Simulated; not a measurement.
Ionisation ladder of zirconium, from Zr to Zr4+. Each ion is in the ground configuration listed by NIST, and IE = E(next ion) - E(this ion). All-electron calculation, scalar-relativistic Kohn-Sham, PBE, spin-polarised, spherical densities, point nucleus; open shells are filled with parallel spins first (spin-orbit coupling, left out, can overturn this in heavy ions). Program: a radial shooting solver on a logarithmic mesh with Libxc functionals.

Zr: configuration [Kr] 4d2 5s2; E (hartree) -3598.55241; IE, Delta-SCF (eV) 6.438; -e(HOMO) (eV) 4.047; HOMO 5s down; <r> HOMO (bohr) 3.83; IE, NIST (eV) 6.634; kind exp.; error (eV) -0.196
Zr+: configuration [Kr] 4d2 5s1; E (hartree) -3598.31582; IE, Delta-SCF (eV) 13.461; -e(HOMO) (eV) 10.535; HOMO 5s up; <r> HOMO (bohr) 3.37; IE, NIST (eV) 13.130; kind exp.; error (eV) +0.331
Zr2+: configuration [Kr] 4d2; E (hartree) -3597.82113; IE, Delta-SCF (eV) 23.164; -e(HOMO) (eV) 17.937; HOMO 4d up; <r> HOMO (bohr) 2.00; IE, NIST (eV) 23.170; kind semi-emp.; error (eV) -0.006
Zr3+: configuration [Kr] 4d1; E (hartree) -3596.96986; IE, Delta-SCF (eV) 34.440; -e(HOMO) (eV) 28.612; HOMO 4d up; <r> HOMO (bohr) 1.83; IE, NIST (eV) 34.418; kind exp.; error (eV) +0.022
Zr4+: configuration [Kr]; E (hartree) -3595.70420; IE, Delta-SCF (eV) 80.633; -e(HOMO) (eV) 72.801; HOMO 4p; <r> HOMO (bohr) 1.32; IE, NIST (eV) 80.35; kind semi-emp.; error (eV) +0.285

Reference values: NIST Atomic Spectra Database (exp. = measured, semi-emp. = semi-empirical, theory = theoretical value adopted there). Errors are taken from the NIST values before rounding. The ionisation energy per charge of the ion left behind rises most, in proportion, at Zr4+ ([Kr]), from 8.610 to 16.127 eV. Against the entries that are not theoretical the mean signed error is 0.0 % and the largest -3.0 %. Open shells are spherical and high-spin; term and fine-structure splittings are not resolved.

Cost: 6 timed runs behind this took 0.24 to 5.2 s of wall time each (median 0.25 s), on one thread (processor not recorded).
